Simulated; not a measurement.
Lr, configuration [Rn] 5f14 7s2 7p1.

All-electron calculation, Dirac Kohn-Sham, PBEsol, spin-unpolarised, spherical densities, point nucleus; open shells are shared between the two j in proportion to 2j + 1; speed of light set to 1370.36 atomic units (10 times the physical value, a model run). Program: a radial shooting solver on a logarithmic mesh with Libxc functionals.

Energy parts (hartree):
total: -33587.0310
kinetic: 33640.7306
electron-nucleus: -79767.6262
Hartree: 13059.1810
exchange-correlation: -519.3163

Orbitals (lengths in bohr, moments of r in powers of bohr):
[
 {"orbital": "1s1/2", "occ.": "2", "eigenvalue (hartree)": "-4673.339", "<r^2>": "0.0002866", "small-component weight": "1.40e-03"},
 {"orbital": "2s1/2", "occ.": "2", "eigenvalue (hartree)": "-829.8361", "<r^2>": "0.004360", "small-component weight": "3.18e-04"},
 {"orbital": "2p1/2", "occ.": "2", "eigenvalue (hartree)": "-805.9923", "<r^2>": "0.003189", "small-component weight": "3.19e-04"},
 {"orbital": "2p3/2", "occ.": "4", "eigenvalue (hartree)": "-804.3710", "<r^2>": "0.003201", "small-component weight": "3.19e-04"},
 {"orbital": "3s1/2", "occ.": "2", "eigenvalue (hartree)": "-216.8161", "<r^2>": "0.02584", "small-component weight": "1.13e-04"},
 {"orbital": "3p1/2", "occ.": "2", "eigenvalue (hartree)": "-204.8462", "<r^2>": "0.02343", "small-component weight": "1.12e-04"},
 {"orbital": "3p3/2", "occ.": "4", "eigenvalue (hartree)": "-204.4707", "<r^2>": "0.02349", "small-component weight": "1.12e-04"},
 {"orbital": "3d3/2", "occ.": "4", "eigenvalue (hartree)": "-182.1125", "<r^2>": "0.01757", "small-component weight": "1.12e-04"},
 {"orbital": "3d5/2", "occ.": "6", "eigenvalue (hartree)": "-182.0059", "<r^2>": "0.01759", "small-component weight": "1.12e-04"},
 {"orbital": "4s1/2", "occ.": "2", "eigenvalue (hartree)": "-57.81210", "<r^2>": "0.1117", "small-component weight": "4.23e-05"},
 {"orbital": "4p1/2", "occ.": "2", "eigenvalue (hartree)": "-52.06106", "<r^2>": "0.1107", "small-component weight": "4.14e-05"},
 {"orbital": "4p3/2", "occ.": "4", "eigenvalue (hartree)": "-51.95871", "<r^2>": "0.1110", "small-component weight": "4.13e-05"},
 {"orbital": "4d3/2", "occ.": "4", "eigenvalue (hartree)": "-41.18382", "<r^2>": "0.1070", "small-component weight": "3.94e-05"},
 {"orbital": "4d5/2", "occ.": "6", "eigenvalue (hartree)": "-41.15688", "<r^2>": "0.1071", "small-component weight": "3.94e-05"},
 {"orbital": "4f5/2", "occ.": "6", "eigenvalue (hartree)": "-26.05117", "<r^2>": "0.09437", "small-component weight": "3.62e-05"},
 {"orbital": "4f7/2", "occ.": "8", "eigenvalue (hartree)": "-26.04261", "<r^2>": "0.09441", "small-component weight": "3.62e-05"},
 {"orbital": "5s1/2", "occ.": "2", "eigenvalue (hartree)": "-12.77100", "<r^2>": "0.4458", "small-component weight": "1.46e-05"},
 {"orbital": "5p1/2", "occ.": "2", "eigenvalue (hartree)": "-10.38213", "<r^2>": "0.4772", "small-component weight": "1.37e-05"},
 {"orbital": "5p3/2", "occ.": "4", "eigenvalue (hartree)": "-10.35539", "<r^2>": "0.4782", "small-component weight": "1.36e-05"},
 {"orbital": "5d3/2", "occ.": "4", "eigenvalue (hartree)": "-6.09223", "<r^2>": "0.5667", "small-component weight": "1.15e-05"},
 {"orbital": "5d5/2", "occ.": "6", "eigenvalue (hartree)": "-6.08620", "<r^2>": "0.5671", "small-component weight": "1.15e-05"},
 {"orbital": "5f5/2", "occ.": "6", "eigenvalue (hartree)": "-0.95976", "<r^2>": "1.016", "small-component weight": "7.00e-06"},
 {"orbital": "5f7/2", "occ.": "8", "eigenvalue (hartree)": "-0.95863", "<r^2>": "1.017", "small-component weight": "6.99e-06"},
 {"orbital": "6s1/2", "occ.": "2", "eigenvalue (hartree)": "-1.77729", "<r^2>": "2.297", "small-component weight": "3.11e-06"},
 {"orbital": "6p1/2", "occ.": "2", "eigenvalue (hartree)": "-1.11488", "<r^2>": "2.912", "small-component weight": "2.43e-06"},
 {"orbital": "6p3/2", "occ.": "4", "eigenvalue (hartree)": "-1.11103", "<r^2>": "2.920", "small-component weight": "2.42e-06"},
 {"orbital": "6d3/2", "occ.": "0", "eigenvalue (hartree)": "-0.20542", "<r^2>": "7.375", "small-component weight": "9.89e-07"},
 {"orbital": "6d5/2", "occ.": "0", "eigenvalue (hartree)": "-0.20505", "<r^2>": "7.386", "small-component weight": "9.87e-07"},
 {"orbital": "7s1/2", "occ.": "2", "eigenvalue (hartree)": "-0.18538", "<r^2>": "17.94", "small-component weight": "3.65e-07"},
 {"orbital": "7p1/2", "occ.": "0.333333", "eigenvalue (hartree)": "-0.08444", "<r^2>": "28.99", "small-component weight": "2.18e-07"},
 {"orbital": "7p3/2", "occ.": "0.666667", "eigenvalue (hartree)": "-0.08416", "<r^2>": "29.07", "small-component weight": "2.18e-07"}
]

The highest occupied level is 7p3/2 at -2.290 eV. The configuration is held as typed, so some empty levels lie below it. The density falls to 0.001 e/bohr^3 at r = 5.66 bohr.

Time and hardware: the run behind this needed 0.34 s of wall time on one thread (processor not recorded).
